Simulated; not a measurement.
Sg4+, 102 electrons, occupied as [Rn] 5f14 6d2 (the NIST ground configuration). Calculated with a radial shooting solver on a logarithmic mesh with Libxc functionals: non-relativistic Kohn-Sham, r2SCAN, spin-unpolarised, spherical densities, point nucleus; meta-GGA in the generalised Kohn-Sham scheme; relativity is left out, which matters for an element this heavy.

Unscreened Slater integrals over Kohn-Sham orbitals (cm^-1).

| integral | value |
|---|---|
| F0(6d,6d) | 108350 |
| F2(6d,6d) | 58967 |
| F4(6d,6d) | 39920 |
| F0(6d,6p) | 119680 |
| F2(6d,6p) | 62569 |
| G1(6d,6p) | 75407 |
| G3(6d,6p) | 47613 |
| F0(6d,5f) | 133960 |
| F2(6d,5f) | 40344 |
| F4(6d,5f) | 20165 |
| G1(6d,5f) | 14183 |
| G3(6d,5f) | 12737 |
| G5(6d,5f) | 10252 |
| F0(6d,6s) | 123050 |
| G2(6d,6s) | 53730 |
| F0(6p,6p) | 137030 |
| F2(6p,6p) | 75768 |
| F0(6p,5f) | 162880 |
| F2(6p,5f) | 61174 |
| G2(6p,5f) | 26476 |
| G4(6p,5f) | 21502 |
| F0(6p,6s) | 142750 |
| G1(6p,6s) | 99565 |
| F0(5f,5f) | 244280 |
| F2(5f,5f) | 124180 |
| F4(5f,5f) | 82461 |
| F6(5f,5f) | 61132 |
| F0(5f,6s) | 174530 |
| G3(5f,6s) | 29933 |
| F0(6s,6s) | 149510 |

Derived for the open shells (J is the average intra-shell exchange parameter used in DFT+U). 6d: Racah B = F2/49 - 5 F4/441 = 750.8 cm^-1, C = 35 F4/441 = 3168 cm^-1, C/B = 4.22, F4/F2 = 0.677, J = (F2 + F4)/14 = 7063 cm^-1.

Timing: the calculation behind this took 0.15 s of wall time on one thread (processor not recorded).
